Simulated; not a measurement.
Two members of one family (BH3 adduct), computed with an electronic-structure code in the gas phase. The two geometries come from different levels. Binding counts from free atoms in the multiplicity of their measured ground term, without zero-point energy. The structures are stationary points that may keep the symmetry of their start.

First: B(phosphinine)H3 (singlet, charge 0, PBE0-D4/def2-SVP geometry).

```xyz
15

B     1.1797   -2.3201   -0.9640
P     0.3907   -0.7152   -0.2845
C     0.3946    0.8372   -1.0091
C    -0.2552    1.9258   -0.4344
C    -0.9638    1.8638    0.7668
C    -1.0872    0.6934    1.5178
C    -0.5255   -0.5262    1.1506
H     0.9367    0.9588   -1.9504
H    -0.2049    2.8878   -0.9554
H    -1.4423    2.7739    1.1375
H    -1.6567    0.7363    2.4505
H    -0.6575   -1.4030    1.7901
H     1.4759   -2.9503    0.0383
H     2.1234   -1.9239   -1.6282
H     0.2920   -2.8383   -1.6256
```

```csv
level,HOMO (eV),LUMO (eV),gap (eV),binding per atom (eV)
PBE-D4/def2-SVP,-6.33,-2.57,3.75,4.52
PBE-D4/def2-TZVPD,-6.40,-2.65,3.75,4.49
r2SCAN-D4/def2-TZVP,-6.58,-2.52,4.06,4.38
PBE0-D4/def2-SVP,-7.36,-1.84,5.52,4.44
PBE0-D4/def2-TZVP,-7.36,-1.86,5.50,4.40
```

Second: B(THF)H3 (singlet, charge 0, PBE-D4/def2-SVP geometry).

```csv
atom,x (Å),y (Å),z (Å)
B1,1.8645,0.0740,-1.2357
O2,0.6916,0.3447,-0.1399
C3,0.4725,-0.6806,0.8687
C4,-0.8929,-0.3288,1.4361
C5,-1.6540,0.1053,0.1714
C6,-0.5900,0.8463,-0.6441
H7,1.3181,-0.6185,1.5773
H8,0.4870,-1.6737,0.3679
H9,-1.3667,-1.1827,1.9566
H10,-0.8092,0.5100,2.1574
H11,-2.0078,-0.7880,-0.3829
H12,-2.5349,0.7400,0.3866
H13,-0.6285,0.6387,-1.7308
H14,-0.5863,1.9426,-0.4790
H15,2.8395,-0.2217,-0.5498
H16,1.9652,1.1451,-1.8284
H17,1.4318,-0.8530,-1.9314
```

Task: Estimate the same table for the second.

Result: 
```json
{"level": "PBE-D4/def2-SVP", "HOMO (eV)": "-5.94", "LUMO (eV)": "0.18", "gap (eV)": "6.12", "binding per atom (eV)": "4.11"}
{"level": "PBE-D4/def2-TZVPD", "HOMO (eV)": "-6.13", "LUMO (eV)": "-0.72", "gap (eV)": "5.41", "binding per atom (eV)": "4.07"}
{"level": "r2SCAN-D4/def2-TZVP", "HOMO (eV)": "-6.41", "LUMO (eV)": "0.38", "gap (eV)": "6.79", "binding per atom (eV)": "4.00"}
{"level": "PBE0-D4/def2-SVP", "HOMO (eV)": "-7.37", "LUMO (eV)": "1.08", "gap (eV)": "8.44", "binding per atom (eV)": "4.06"}
{"level": "PBE0-D4/def2-TZVP", "HOMO (eV)": "-7.49", "LUMO (eV)": "0.57", "gap (eV)": "8.05", "binding per atom (eV)": "4.01"}
```

Run times: 20 timed runs behind this (inputs of 15 to 17 atoms) took 2.4 to 55 s of wall time each (median 17 s), on 2 to 4 threads of AMD EPYC 7R13 or Intel Xeon at 2.5 GHz, plus one NVIDIA H100 GPU for 2 of the runs. Among them: PBE-D4/def2-SVP single point (2 runs, 15 to 17 atoms), 2.4 to 3.2 s each on 2 to 4 threads; r2SCAN-D4/def2-TZVP single point (4 runs, 15 to 17 atoms), 9.5 to 50 s each on 2 to 4 threads; PBE0-D4/def2-TZVP single point (6 runs, 15 to 17 atoms), 11 to 49 s each on 2 to 4 threads; PBE-D4/def2-SVP relaxation (17 atoms), 55 s on 2 threads. This isn't a like-for-like benchmark. The hosts and some GPUs were shared, so the times are rough. The program was a development build.
